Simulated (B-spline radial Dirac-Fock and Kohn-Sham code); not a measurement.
Level of theory: relaxed Dirac-Fock hole states (ΔSCF) with Breit and QED corrections and a finite nucleus; a radial atomic solver. Free neutral atoms.

Problem. Order these X-ray lines by photon energy, lowest first.
A. Ba Lη
B. Fr Mβ
C. Ag Lη
D. Th Mα1
E. Sr Lα1
F. Bi Mα2

Solution. E (1808.2 eV), F (2419.9 eV), C (2804.5 eV), B (2873.2 eV), D (2998.8 eV), A (4329.0 eV).

Values without a named source are computed, but for edge energies of neutral atoms, which are taken from tables.
